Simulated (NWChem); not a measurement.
System: C4H4O2; SMILES C=C=C1OCO1

NWChem input:

```
start job
memory heap 200 mb stack 900 mb global 1100 mb
geometry units angstroms noautoz
  C      0.000000     0.000000     2.648896
  C      0.000000     0.000000     1.340032
  C      0.000000     0.000000     0.037883
  O      0.000000     1.029162    -0.897161
  C      0.000000     0.000000    -1.895283
  O      0.000000    -1.029162    -0.897161
  H      0.923630     0.000000     3.231422
  H     -0.923630     0.000000     3.231422
  H     -0.909243     0.000000    -2.507007
  H      0.909243     0.000000    -2.507007
end
basis spherical
  C library def2-svp
  O library def2-svp
  H library def2-svp
end
dft
  xc hfexch
  iterations 150
  mulliken
end
task dft energy
```

Parts of the log:

```
             Northwest Computational Chemistry Package (NWChem) 7.3.0
             --------------------------------------------------------

 C2V symmetry detected

                             Geometry "geometry" -> ""
                             -------------------------

 Output coordinates in angstroms (scale by  1.889725989 to convert to a.u.)

  No.       Tag          Charge          X              Y              Z
 ---- ---------------- ---------- -------------- -------------- --------------
    1 C                    6.0000     0.00000000     0.00000000     2.65154550
    2 C                    6.0000     0.00000000     0.00000000     1.34268150
    3 C                    6.0000     0.00000000     0.00000000     0.04053250
    4 O                    8.0000     0.00000000     1.02916200    -0.89451150
    5 C                    6.0000     0.00000000     0.00000000    -1.89263350
    6 O                    8.0000     0.00000000    -1.02916200    -0.89451150
    7 H                    1.0000     0.92363000     0.00000000     3.23407150
    8 H                    1.0000    -0.92363000     0.00000000     3.23407150
    9 H                    1.0000    -0.90924300     0.00000000    -2.50435750
   10 H                    1.0000     0.90924300     0.00000000    -2.50435750

 Effective nuclear repulsion energy (a.u.)     214.9804965938

      Symmetry information
      --------------------

 Group name             C2v
 Group number             16
 Group order               4
 No. of unique centers     7

  xc_inp: hfexch multiplicative factor not found.

                                 NWChem DFT Module
                                 -----------------

 Summary of "ao basis" -> "ao basis" (spherical)
 ------------------------------------------------------------------------------
       Tag                 Description            Shells   Functions and Types
 ---------------- ------------------------------  ------  ---------------------
 C                          def2-svp                 6       14   3s2p1d
 O                          def2-svp                 6       14   3s2p1d
 H                          def2-svp                 3        5   2s1p

      Symmetry analysis of basis
      --------------------------

        a1         46
        a2         10
        b1         24
        b2         24

            General Information
            -------------------
          SCF calculation type: DFT
          Wavefunction type:  closed shell.
          No. of atoms     :    10
          No. of electrons :    44
           Alpha electrons :    22
            Beta electrons :    22
          Charge           :     0
          Spin multiplicity:     1
          Use of symmetry is: on ; symmetry adaption is: on
          Maximum number of iterations: 150
          AO basis - number of functions:   104
                     number of shells:    48
          Convergence on energy requested:  1.00D-06
          Convergence on density requested:  1.00D-05
          Convergence on gradient requested:  5.00D-04

              XC Information
              --------------
                     Hartree-Fock (Exact) Exchange  1.000

      Superposition of Atomic Density Guess
      -------------------------------------

 Sum of atomic energies:        -301.87866589

      Non-variational initial energy
      ------------------------------

 Total energy =    -305.181986
 1-e energy   =    -836.483357
 2-e energy   =     316.320874
 HOMO         =      -0.222956
 LUMO         =      -0.038155

      Symmetry analysis of molecular orbitals - initial
      -------------------------------------------------

  Numbering of irreducible representations:

     1 a1          2 a2          3 b1          4 b2

  Orbital symmetries:

     1 a1          2 b2          3 a1          4 a1          5 a1
     6 a1          7 a1          8 a1          9 b2         10 a1
    11 a1         12 a1         13 b2         14 b1         15 a1
    16 b1         17 a1         18 b2         19 a2         20 b1
    21 b2         22 b1         23 b2         24 b1         25 a1
    26 a1         27 b2         28 b1         29 a1         30 b1
    31 a1         32 a1

     ---------------------------------------------
      Total Density - Mulliken Population Analysis
     ---------------------------------------------

    Atom       Charge   Shell Charges
 -----------   ------   -------------------------------------------------------
    1 C    6     6.20   1.99  0.96  0.32  1.92  0.97  0.03
    2 C    6     6.26   1.99  0.98  0.35  2.08  0.83  0.03
    3 C    6     5.30   1.99  0.88  0.21  1.57  0.55  0.10
    4 O    8     8.60   1.99  1.11  0.71  2.94  1.84  0.01
    5 C    6     5.36   1.99  0.91  0.19  1.59  0.61  0.08
    6 O    8     8.60   1.99  1.11  0.71  2.94  1.84  0.01
    7 H    1     0.89   0.67  0.20  0.02
    8 H    1     0.89   0.67  0.20  0.02
    9 H    1     0.95   0.71  0.22  0.02
   10 H    1     0.95   0.71  0.22  0.02

   convergence    iter        energy       DeltaE   RMS-Dens  Diis-err
 ---------------- ----- ----------------- --------- --------- ---------
 d= 0,ls=0.0,diis     1   -303.0448241218 -5.18D+02  8.82D-03  9.02D-01
 d= 0,ls=0.0,diis     2   -303.1375479753 -9.27D-02  3.92D-03  2.35D-01
 d= 0,ls=0.0,diis     3   -303.1614316732 -2.39D-02  1.09D-03  8.39D-03
 d= 0,ls=0.0,diis     4   -303.1629906537 -1.56D-03  2.28D-04  6.22D-04
 d= 0,ls=0.0,diis     5   -303.1631007971 -1.10D-04  1.22D-04  6.94D-05
  Resetting Diis
 d= 0,ls=0.0,diis     6   -303.1631200563 -1.93D-05  5.38D-05  8.32D-06
 d= 0,ls=0.0,diis     7   -303.1631233797 -3.32D-06  1.38D-05  1.17D-06
 d= 0,ls=0.0,diis     8   -303.1631236292 -2.50D-07  5.82D-06  2.05D-07

         Total DFT energy =     -303.163123629225
      One electron energy =     -838.985891672270
           Coulomb energy =      359.357090819590
    Exchange-Corr. energy =      -38.514819370312
 Nuclear repulsion energy =      214.980496593768

 Numeric. integr. density =        0.000000000000

                  Occupations of the irreducible representations
                  ----------------------------------------------

                     irrep           alpha         beta
                     --------     --------     --------
                     a1               12.0         12.0
                     a2                1.0          1.0
                     b1                4.0          4.0
                     b2                5.0          5.0

                       DFT Final Molecular Orbital Analysis
                       ------------------------------------

 Vector   20  Occ=2.000000D+00  E=-5.327443D-01  Symmetry=a2
              MO Center=  9.0D-16,  1.9D-14, -8.9D-01, r^2= 1.6D+00
   Bfn.  Coefficient  Atom+Function         Bfn.  Coefficient  Atom+Function
  ----- ------------  ---------------      ----- ------------  ---------------
    46      0.461609   4 O  px               74     -0.461609   6 O  px
    49      0.361671   4 O  px               77     -0.361671   6 O  px
    38      0.030389   3 C  d -2             66      0.026691   5 C  d -2

 Vector   21  Occ=2.000000D+00  E=-3.982508D-01  Symmetry=b2
              MO Center= -3.1D-17,  3.1D-16,  1.9D+00, r^2= 1.8D+00
   Bfn.  Coefficient  Atom+Function         Bfn.  Coefficient  Atom+Function
  ----- ------------  ---------------      ----- ------------  ---------------
    19      0.394029   2 C  py                5      0.384216   1 C  py
    22      0.293565   2 C  py                8      0.271027   1 C  py
    48     -0.076857   4 O  pz               76      0.076857   6 O  pz
    47      0.060310   4 O  py               75      0.060310   6 O  py
    51     -0.052179   4 O  pz               79      0.052179   6 O  pz

 Vector   22  Occ=2.000000D+00  E=-3.386171D-01  Symmetry=b1
              MO Center=  1.2D-15,  2.3D-17,  5.8D-01, r^2= 2.9D+00
   Bfn.  Coefficient  Atom+Function         Bfn.  Coefficient  Atom+Function
  ----- ------------  ---------------      ----- ------------  ---------------
    18      0.391863   2 C  px               21      0.350541   2 C  px
    32      0.320984   3 C  px               46     -0.234113   4 O  px
    74     -0.234113   6 O  px               49     -0.208863   4 O  px
    77     -0.208863   6 O  px               35      0.181645   3 C  px
    85     -0.127014   7 H  s                90      0.127014   8 H  s

 Vector   23  Occ=0.000000D+00  E= 1.198474D-01  Symmetry=b2
              MO Center= -4.6D-17,  9.2D-16,  1.3D+00, r^2= 3.9D+00
   Bfn.  Coefficient  Atom+Function         Bfn.  Coefficient  Atom+Function
  ----- ------------  ---------------      ----- ------------  ---------------
     8      0.624328   1 C  py               22     -0.488407   2 C  py
    45      0.355612   4 O  s                73     -0.355612   6 O  s
     5      0.337253   1 C  py               64     -0.335358   5 C  py
    19     -0.300329   2 C  py               36     -0.230855   3 C  py
    33     -0.196509   3 C  py               61     -0.147167   5 C  py

 Vector   24  Occ=0.000000D+00  E= 1.905528D-01  Symmetry=a1
              MO Center= -4.2D-14,  2.6D-16, -2.7D+00, r^2= 4.3D+00
   Bfn.  Coefficient  Atom+Function         Bfn.  Coefficient  Atom+Function
  ----- ------------  ---------------      ----- ------------  ---------------
    59      2.357284   5 C  s                96     -1.630198   9 H  s
   101     -1.630198  10 H  s                31     -0.799864   3 C  s
    65     -0.714408   5 C  pz                3      0.593548   1 C  s
    23     -0.531741   2 C  pz               62     -0.180878   5 C  pz
    58      0.168705   5 C  s                51      0.136229   4 O  pz

[...]
```

Level: Hartree-Fock/def2-SVP. Geometry: optimised at B3LYP/6-31G* (spherical d).
